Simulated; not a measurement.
Results of a calculation; reference values are marked as such.
Species: Cs4+. Configuration: [Kr] 4d10 5s2 5p3.

Code: a radial shooting solver on a logarithmic mesh with Libxc functionals. Model: Dirac Kohn-Sham, HCTH/407, spin-unpolarised, spherical densities, point nucleus; open shells fill j = l - 1/2 first.

Energy parts (eV):
| part | energy |
|---|---|
| total | -212008.59 |
| kinetic | 225767.40 |
| electron-nucleus | -513303.77 |
| Hartree | 80868.62 |
| exchange-correlation | -5340.85 |

Orbitals (lengths in bohr, moments of r in powers of bohr):
| orbital | occ. | eigenvalue (eV) | <r^2> | <1/r> | small-component weight |
|---|---|---|---|---|---|
| 1s1/2 | 2 | -35806.87 | 0.0009257 | 59.38 | 4.12e-02 |
| 2s1/2 | 2 | -5659.379 | 0.01477 | 13.92 | 8.86e-03 |
| 2p1/2 | 2 | -5329.355 | 0.01088 | 13.90 | 8.90e-03 |
| 2p3/2 | 4 | -4977.068 | 0.01216 | 12.73 | 8.41e-03 |
| 3s1/2 | 2 | -1213.089 | 0.1020 | 4.993 | 2.67e-03 |
| 3p1/2 | 2 | -1074.934 | 0.09667 | 4.906 | 2.61e-03 |
| 3p3/2 | 4 | -1007.267 | 0.1045 | 4.616 | 2.48e-03 |
| 3d3/2 | 4 | -764.2342 | 0.08676 | 4.478 | 2.36e-03 |
| 3d5/2 | 6 | -749.8263 | 0.08900 | 4.403 | 2.32e-03 |
| 4s1/2 | 2 | -264.6845 | 0.5425 | 2.039 | 7.92e-04 |
| 4p1/2 | 2 | -214.9224 | 0.5870 | 1.934 | 7.30e-04 |
| 4p3/2 | 4 | -201.0482 | 0.6319 | 1.840 | 6.88e-04 |
| 4d3/2 | 4 | -119.8449 | 0.7860 | 1.612 | 5.50e-04 |
| 4d5/2 | 6 | -117.5155 | 0.8049 | 1.589 | 5.39e-04 |
| 4f5/2 | 0 | -31.4099 | 2.308 | 0.9856 | 2.28e-04 |
| 4f7/2 | 0 | -31.2422 | 2.340 | 0.9785 | 2.26e-04 |
| 5s1/2 | 2 | -66.1744 | 2.984 | 0.8094 | 1.79e-04 |
| 5p1/2 | 2 | -52.5654 | 3.659 | 0.7253 | 1.48e-04 |
| 5p3/2 | 1 | -50.3775 | 3.914 | 0.6970 | 1.40e-04 |
| 5d3/2 | 0 | -31.3244 | 6.497 | 0.5355 | 8.87e-05 |
| 5d5/2 | 0 | -31.0475 | 6.610 | 0.5304 | 8.75e-05 |
| 6s1/2 | 0 | -26.8498 | 12.36 | 0.3911 | 5.78e-05 |
| 6p1/2 | 0 | -22.4020 | 15.09 | 0.3571 | 5.09e-05 |
| 6p3/2 | 0 | -21.7677 | 15.81 | 0.3488 | 4.95e-05 |

The highest occupied level is 5p3/2 at -50.377 eV. For comparison, the ionisation energy in NIST's Atomic Spectra Database is 56 eV (theoretical). In exact Kohn-Sham theory the highest level is minus the ionisation energy, but local and semilocal functionals leave it too shallow, through self-interaction and a potential that decays too fast; potentials with the right tail come closer. The density falls to 0.001 e/bohr^3 at r = 3.40 bohr.

Beside tabulated values, note that spin-unpolarised runs miss the spin-polarisation part of the exchange energy of open shells.

Time and hardware: the run behind this took 0.18 s of wall time on one thread (processor not recorded).
